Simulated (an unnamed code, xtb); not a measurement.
Isomers of CHCl2Si− in order of energy

5 gas-phase structures of CHCl2Si−, found in a search over its isomers (lower ones may exist). Each was relaxed with GFN2-xTB; where two conformers were screened, the lower at r2SCAN-D4/def2-SVPD//GFN2-xTB is listed:

A. `[CH-]=[Si](Cl)Cl`, a singlet
B. `Cl/[C-]=[SiH]\Cl`, a singlet
C. `Cl/[C-]=[SiH]/Cl`, a singlet
D. `Cl/C=[Si-]\Cl`, a singlet
E. `Cl/C=[Si-]/Cl`, a singlet

Task: Estimate their order in r2SCAN-D4/def2-SVPD//GFN2-xTB energy at these geometries, lowest first.

Result: Calculated order at r2SCAN-D4/def2-SVPD//GFN2-xTB: D (0.0), E (0.0), A (7.8), B (40.1), C (47.1) kcal/mol. Less than 1 kcal/mol parts D and E, so the order within that pair means little.

Energies above the lowest of each column, in kcal/mol; the last columns are at r2SCAN-D4/def2-SVPD geometries and were run for some of them only (a dash: not run or not comparable):

```
structure  GFN2-xTB  HF/STO-3G  r2SCAN-D4/def2-SVPD//GFN2-xTB  r2SCAN-D4/def2-SVPD  CCSD(T)/def2-SVPD + ΔMP2/def2-TZVPPD
        D       9.5        2.5                            0.0                  0.0                                   0.1
        E       5.1        0.0                            0.0                  0.1                                   0.0
        A       0.0       41.8                            7.8                  8.1                                   7.7
        B      18.0       63.8                           40.1                    –                                     –
        C      10.4       66.7                           47.1                    –                                     –
```

CCSD(T)/def2-SVPD + ΔMP2/def2-TZVPPD puts E lowest of those it was run on, with D within 1 kcal/mol; GFN2-xTB picks A. CCSD(T)/def2-SVPD + ΔMP2/def2-TZVPPD orders those it was run on as E (0.0), D (0.1), A (7.7) kcal/mol. Less than 1 kcal/mol parts E and D, so the order within that pair means little. Frequencies (r2SCAN-D4/def2-SVPD) were run for A, D, E alone. Large T1 diagnostics make some coupled-cluster values less sure. ΔMP2 is the change of the MP2 energy from the smaller to the larger basis.

Over these structures GFN2-xTB departs from r2SCAN-D4/def2-SVPD//GFN2-xTB by 15.2 kcal/mol on average once a common shift is removed. The r2SCAN-D4/def2-SVPD//GFN2-xTB energy: about 1.6 s on a shared host (unnamed code, xtb 6.7.1).

Hardware for the timed runs behind this: one thread of Intel Xeon 6975P-C (Granite Rapids). The machines were shared, and the unnamed code was a development build.
